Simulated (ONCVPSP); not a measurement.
## californium: one change to an ONCV potential, before and after

* Element: Cf (Z = 98)
* Generator: ONCVPSP 4.0.1
* Type: optimised norm-conserving Vanderbilt (ONCV)
* Functional: LDA (Perdew-Wang 92)
* Relativity: scalar-relativistic
* Frozen core: [Xe] 4f14 5d10
* Valence charge: 20
* Reference configuration: 5f10 6s2 6p6 (charge +2)
* Partial waves: 6s: rc 1.35 bohr, ncon 3, nbas 6, qcut 5.1 1/bohr, 2 projectors, debl 1 Ha; 6p: rc 1.65 bohr, ncon 4, nbas 7, qcut 5.8 1/bohr, 3 projectors, debl 0.4 Ha; d scattering state at 0.41 Ha: rc 1.40 bohr, ncon 3, nbas 7, qcut 6.4 1/bohr, 2 projectors, debl 2.2 Ha; 5f: rc 1.40 bohr, ncon 4, nbas 9, qcut 14.8 1/bohr, 2 projectors, debl 0.8 Ha
* Local potential: polynomial inside 0.90 bohr (lpopt 5, dvloc0 6 Ha)
* Core correction: Teter function, fcfact 2.5, rcfact 1.3

In the s channel the program set the typed energies aside and used -2.611, 0.250 Ha. In the p channel the program set the typed energies aside and used -1.424, 0.250, 0.650 Ha.

Change: all radii but the core radius scaled by about 1.16 (s 1.56, p 1.90, d 1.62, f 1.62 bohr); local potential polynomial inside 1.04 bohr (lpopt 5, dvloc0 6 Ha). In the s channel the program set the typed energies aside and used -2.611, 0.250 Ha. In the p channel the program set the typed energies aside and used -1.424, 0.250, 0.650 Ha. In the d channel the program set the typed energies aside and used 0.050, 2.250 Ha.

Cutoffs: the cutoffs (Ha) at which the residual kinetic energy of the hardest occupied pseudo-wave falls to 1 and 0.1 mHa per electron; they do not see the model core or the augmentation charge, which bear on the density cutoff. Errors are all-electron minus pseudo energies relative to the spin-unpolarised reference configuration.

**Question.** How do hardness, ghosts and transferability respond?

**Answer.** The potential gets softer (70 Ha and 80 Ha → 53 Ha and 59 Ha); the bound ghosts move from d, p, s to s; of the 4 tests that both files solve, the error grows in 1 and shrinks in 0 by more than 15 % and 0.3 meV (median size 11.7 → 12.4 meV). A larger radius leaves more room for a smooth pseudo-wave, so fewer plane waves are needed.

```csv
quantity,base,changed
"cutoff, loose",70 Ha,53 Ha
"cutoff, tight",80 Ha,59 Ha
loose cutoff by channel,"s 46 Ha, p 17 Ha, f 70 Ha","s 30 Ha, p 14 Ha, f 53 Ha"
bound ghosts,"s, d, p",s
GHOST(+) flags under 300 eV,d at 116.0 eV,"p at 124.5 eV, d at 125.8 eV"
"error for 5f10 6s2 6p6 7s2, meV [ΔE -19.44 eV]",+14,+15
"error for 5f10 6s2 6p6 7s1, meV [ΔE -12.59 eV]",+9.1,+9.4
"error for 5f9 6s2 6p6, meV [ΔE 25.75 eV]",+14,+43
"error for 5f10 6s2 6p6 7p1, meV [ΔE -8.13 eV]",+6.0,+6.1
"rms error of d²Exc/dni dnj with the model core, mHa",3.40,3.41
```

 A true bound ghost makes a file unfit for plane-wave use even where its test errors are small: the radial tests pick states by their node count and pass the ghost by.

Time and hardware: of two timed runs behind this, the shorter took 5.6 s of wall time and the longer 5.8 s, on one thread (processor not recorded).
